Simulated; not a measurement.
`BN(C)[SiH2]Cl` + `[NH2][GeH2][Cl]` → `Cl[SiH2][NH][GeH2][Cl]` + `BNC`  (ligand exchange at the Si–N bond)

Program: an electronic-structure code. Geometries: PBE0-D4/def2-TZVP. ΔE: electronic, gas phase. CBS: MP2 limit from def2 TZ/QZ plus the TZ coupled-cluster correction, frozen cores. DFT in def2-TZVPP. B3LYP here is the variant with VWN-RPA as its local correlation; programs differ in this. For Ge outer-core shells are correlated without core-valence functions, which leaves a few kJ/mol of doubt a bond. Scalar relativity is left out up to krypton. One conformer a species, not always the lowest.

```
             level  ΔE (kJ/mol)  difference from CCSD(T)/CBS
         r2SCAN-D4        -20.5                         -0.3
          B3LYP-D4        -21.8                         -1.6
           ωB97M-V        -20.2                          0.0
     HF/def2-TZVPP        -25.6                         -5.4
    MP2/def2-TZVPP        -18.6                          1.6
SCS-MP2/def2-TZVPP        -19.9                          0.3
CCSD(T)/def2-TZVPP        -20.0                          0.2
     HF/def2-QZVPP        -25.9                         -5.7
     MP2/CBS(def2)        -18.8                          1.4
    CCSD/CBS(def2)        -21.3                         -1.1
       CCSD(T)/CBS        -20.2                            0
```

Largest T1 diagnostic among the species: 0.012.

In def2-TZVPP, CCSD(T) changes the Hartree–Fock value by +5.6 kJ/mol (the triples alone add +1.1 kJ/mol) and MP2 changes it by +7.0 kJ/mol.

CCSD(T)/CBS has its own doubt, a few kJ/mol and more with outer-core shells, so smaller differences from it don't rank the levels.

Wall-clock times of runs on species here (7 to 12 atoms): PBE0-D4/def2-TZVPP single point (4 runs), 0.85 to 6.5 s each on 2 to 4 threads, plus one NVIDIA H100 GPU for one of the runs; PBE0-D4/def2-TZVP vibrational analysis (3 runs), 28 s to 3.1 min each on 2 to 4 threads. They ran on various AMD EPYC, Arm Neoverse and Intel Xeon processors (where recorded). Some hosts and some GPUs were shared, so the times are rough. The program was a development build.
